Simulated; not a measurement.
`B[CH]([InH2])I`. Total charge 0; spin multiplicity 1. In, I: def2 effective core potential.

Cartesian coordinates in Å:
```
B 0.832 1.311 0.191
C 0.638 -0.180 -0.183
In -1.058 -1.370 0.470
I -0.376 0.740 -1.933
H 1.851 1.875 -0.094
H -0.010 1.876 0.829
H 1.476 -0.702 -0.643
H -1.130 -3.004 -0.060
H -2.223 -0.546 1.423
```

Q: List the harmonic frequencies (cm⁻¹, unscaled) at PBE0-D4/def2-TZVP. (An estimate is asked.)

A: Computed: 61, 150, 171, 221, 373, 443, 475, 518, 523, 587, 830, 950, 1007, 1039, 1126, 1230, 1829, 1846, 2561, 2644, 3140.

Q: Is this a minimum?

A: Yes, all 21 modes are real.

Q: Give the ideal-gas thermochemistry at 298.15 K and 1 bar (rigid rotor, harmonic oscillator; point group C1, symmetry number 1).

A: Zero-point energy 129.9 kJ/mol; H(298) − E = 151.0 kJ/mol; entropy 369.4 J/(mol·K), of which translation 178.7, rotation 122.4, vibration 68.3; G(298) − E = 40.9 kJ/mol. Modes under 100 cm⁻¹ are hindered rotations or soft bends, so the harmonic entropy is rough.

Wall-clock times of runs on this molecule (9 atoms): PBE0-D4/def2-TZVP relaxation, 38 s; PBE0-D4/def2-TZVP vibrational analysis, 2.2 min. They ran on 4 threads of AMD EPYC 7B13. The hosts were shared with other jobs. The program was a development build.
